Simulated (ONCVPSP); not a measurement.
# Building the ONCV potential for silver (Ag) (LDA (Perdew-Zunger), non-relativistic).

* Element: Ag
* Generator: ONCVPSP 4.0.1
* Type: optimised norm-conserving Vanderbilt (ONCV)
* Functional: LDA (Perdew-Zunger)
* Relativity: non-relativistic
* Frozen core: [Kr]
* Valence charge: 11
* Reference configuration: 4d8 (charge +3)
* Partial waves: s scattering state at 0.41 Ha: rc 1.25 bohr, ncon 4, nbas 9, qcut 6.3 1/bohr, 1 projector; p scattering state at 0.06 Ha: rc 1.85 bohr, ncon 5, nbas 10, qcut 5.3 1/bohr, 2 projectors, debl 1.5 Ha; 4d: rc 1.70 bohr, ncon 3, nbas 7, qcut 10.6 1/bohr, 2 projectors, debl 0.9 Ha
* Local potential: polynomial inside 1.25 bohr (lpopt 3, dvloc0 3 Ha)
* Core correction: none

All-electron outer shells of the reference configuration (LDA (Perdew-Zunger), non-relativistic, ld1.x):

| shell | level (eV) | outermost node (bohr) | outermost maximum (bohr) |
| --- | --- | --- | --- |
| 4d | -44.49 | 0.43 | 1.00 |

Q: Is a potential produced?

A: No. ONCVPSP 4.0.1 stopped with "ERROR pspot: first pseudo wave function has node, program will stop": the optimised pseudo-wave of the first projector has a node, so the radial equation cannot be inverted for a potential. It happened in the s channel.

Time and hardware: the ONCVPSP run behind this lasted 0.57 s of wall time on one thread (processor not recorded).
